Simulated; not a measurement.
Reaction (substitution at a C–S bond): `CCSC(C)C` + `B1CN1` → `CCN1BC1` + `CC(C)S`

Calculated with an electronic-structure code (gas phase, PBE0-D4/def2-TZVP geometries, no zero-point term in ΔE). CBS: MP2 limit from def2 TZ/QZ plus the TZ coupled-cluster correction, frozen cores. This one scheme is used for every species. Functionals use def2-TZVPP. B3LYP here is the variant with VWN-RPA as its local correlation; programs differ in this. One conformer a species, not always the lowest.

```csv
level,ΔE (eV)
B3LYP-D4,-0.04
ωB97M-V,-0.01
B2PLYP,-0.06
B3LYP,-0.09
HF/def2-TZVPP,-0.12
MP2/def2-TZVPP,-0.01
SCS-MP2/def2-QZVPP,-0.02
MP2/CBS(def2),0.03
```

Task: What does CCSD(T)/CBS give? (Estimate.)

Result: Computed: 0.00 eV. The listed levels differ from it by -0.04, -0.01, -0.06, -0.09, -0.12, -0.01, -0.02, 0.03 eV.

Largest T1 diagnostic among the species: 0.013.

In def2-TZVPP, CCSD(T) changes the Hartree–Fock value by +0.08 eV (the triples alone add +0.02 eV) and MP2 changes it by +0.11 eV. The D4 term adds +0.05 eV with B3LYP and +0.03 eV with PBE0; it sums over pairs of atoms, weighted by their polarisabilities, and B3LYP, whose exchange is more repulsive, gets the larger term.

CCSD(T)/CBS has its own doubt, a few kJ/mol and more with outer-core shells, so smaller differences from it don't rank the levels.

Wall-clock times of runs on species here (7 to 18 atoms): PBE0-D4/def2-TZVPP single point (4 runs), 1.1 to 10 s each on 2 to 4 threads, plus one NVIDIA H100 GPU for one of the runs; CCSD(T)/def2-QZVPP single point, 8.6 min on 2 threads. They ran on various AMD EPYC, Arm Neoverse and Intel Xeon processors (where recorded). Some hosts and some GPUs were shared, so the times are rough. The program was a development build.
